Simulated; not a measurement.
Relaxation of C5H12Si (18 atoms, charge 0, multiplicity 1), to a largest force component of 0.015 eV/Å in at most 40 steps.

Computed with RKS revPBE-D4/STO-3G.

```xyz
18
Properties=species:S:1:pos:R:3
C 0.669 -2.230 -0.802
C 1.041 -1.231 0.021
C 0.881 0.278 -0.171
C 0.521 0.731 -1.556
Si -0.147 1.060 1.232
C -1.902 0.487 1.179
H 0.132 -1.965 -1.739
H 0.824 -3.216 -0.586
H 1.567 -1.533 0.970
H 1.923 0.693 0.008
H 0.455 1.813 -1.623
H -0.557 0.399 -1.752
H 1.056 0.346 -2.348
H 0.430 0.734 2.581
H -0.113 2.530 1.105
H -2.494 0.957 1.996
H -2.358 0.757 0.224
H -1.966 -0.598 1.313
```

**Question.** Where does it end, and by what steps?

**Answer.** The forces met the threshold. The force dipped under the threshold on the way, but the program's further checks kept it going. Limits of this set-up: minimal basis. After 11 steps the energy has fallen by 0.612 eV; H7 moved furthest, 0.31 Å.

```csv
step,energy less start (eV),largest force component (eV/Å),accepted
0,0.0000,5.407,yes
1,-0.5511,1.145,yes
2,-0.5525,1.138,yes
3,-0.5838,0.675,yes
4,-0.5935,0.853,yes
5,-0.6099,0.106,yes
6,-0.6102,0.078,yes
7,-0.6114,0.045,yes
8,-0.6118,0.018,yes
9,-0.6119,0.025,yes
10,-0.6120,0.013,yes
11,-0.6120,0.007,yes
```

```xyz
18
Properties=species:S:1:pos:R:3
C 0.489 -2.120 -0.696
C 1.083 -1.178 0.061
C 0.992 0.343 -0.134
C 0.483 0.755 -1.551
Si -0.113 1.079 1.239
C -1.854 0.380 1.101
H -0.121 -1.870 -1.579
H 0.589 -3.193 -0.462
H 1.679 -1.494 0.942
H 2.015 0.761 0.005
H 0.522 1.857 -1.671
H -0.563 0.431 -1.714
H 1.110 0.298 -2.343
H 0.459 0.743 2.539
H -0.139 2.531 1.104
H -2.490 0.709 1.943
H -2.343 0.704 0.165
H -1.834 -0.724 1.103
```

Run time: 86 s on 1 thread of Arm Neoverse N1, with other jobs on the host, peak memory 0.12 GiB.
